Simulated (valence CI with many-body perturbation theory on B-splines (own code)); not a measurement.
## Which ion has this spectrum?

A relativistic CI+MBPT calculation for an atom or ion with 73 electrons gives these levels (eV):

```tsv
J	Parity	E	g
5/2	even	0.000	1.24
5/2	even	39.505	1.33
7/2	even	43.293	1.18
3/2	even	43.845	1.12
11/2	even	44.276	1.10
9/2	even	45.786	1.13
5/2	even	46.973	1.12
7/2	even	48.298	1.06
1/2	even	48.413	1.71
3/2	even	54.405	0.81
5/2	even	82.357	1.35
7/2	even	85.464	1.21
11/2	even	86.097	1.10
9/2	even	86.500	1.15
```

The energies are calculated, and their last digits are not significant.

**Question.** Which is it?
A. Cn39+
B. Ts44+
C. Fl41+
D. Lv43+

**Answer.** C. Fl41+, ground level (5d3/2^4 5d5/2) J=5/2.

Time and hardware: the run behind this took 8.8 min of wall time on one thread of Intel Xeon at 2.3 GHz. The host was shared with other jobs.
